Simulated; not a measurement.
Values are calculated unless marked as measured or tabulated.
All-electron atom: Th XIV in [Xe] 4f14 5d9. Level of theory: scalar-relativistic Kohn-Sham, SCAN, spin-polarised, spherical densities, finite nucleus; open shells are filled with parallel spins first (spin-orbit coupling, left out, can overturn this in heavy ions); meta-GGA in the generalised Kohn-Sham scheme; Fermi nuclear charge, rms radius 5.7848 fm (a radial shooting solver on a logarithmic mesh with Libxc functionals).

Normalised radial functions P(r) = r R(r), r in bohr:

r         5s down  5p down
0.00229    0.2200   0.0182
0.0035     0.2610   0.0355
0.005348   0.2806   0.0677
0.008171   0.2479   0.1243
0.01249    0.1242   0.2134
0.01908   -0.1059   0.3253
0.02916   -0.3591   0.3968
0.04455   -0.3859   0.2852
0.06808    0.0530  -0.1211
0.104      0.5804  -0.5352
0.159      0.1679  -0.2135
0.2429    -0.8075   0.6813
0.3712    -0.1622   0.3874
0.5672     1.3340  -1.0440
0.8667     1.1033  -1.2341
1.324      0.2399  -0.3909
2.024      0.0107  -0.0295
3.092      0.0001  -0.0003

5s down: eigenvalue -479.25 eV, 4 radial nodes at r = 0.0160, 0.0657, 0.170, 0.387 bohr, <r> = 0.693 bohr, 90 % of the charge inside 0.976 bohr. 5p down: eigenvalue -384.12 eV, 3 radial nodes at r = 0.0614, 0.176, 0.418 bohr, <r> = 0.771 bohr, 90 % of the charge inside 1.09 bohr.

Empty levels of this run are not shown, since the potential may be unsettled where no density lies.

Timing: the calculation behind this needed 0.33 s on one thread (processor not recorded).
